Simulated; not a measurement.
Question: The radium ion Ra+, [Rn] 7s1. Calculated with a radial shooting solver on a logarithmic mesh with Libxc functionals: non-relativistic Kohn-Sham, exchange-only LDA, spin-polarised, spherical densities, point nucleus. Every spin shell is full or empty, so the densities are truly spherical. Functionals are evaluated on that one density, not self-consistently. Rank these exchange functionals by their error against the exact value of the orbitals, and give that value: LDA, PBE, PBEsol, revPBE, OPTX, WC, AM05, SOGGA, EV93, APBE, revTPSS, r2SCAN, Tao-Mo, TASK.

Answer: Exact: -401.045 hartree. From best to worst, with 100 (|E| - |E exact|)/|E exact| (equal figures are ties): APBE +0.19, r2SCAN -0.23, revPBE -0.30, PBE -0.37, EV93 -0.58, WC -0.63, Tao-Mo -0.87, revTPSS -0.93, PBEsol -1.77, SOGGA -1.77, TASK -1.79, OPTX +1.96, AM05 -3.50, LDA -3.68.

Time and hardware: the calculation behind this took 0.45 s of wall time on one thread (processor not recorded).
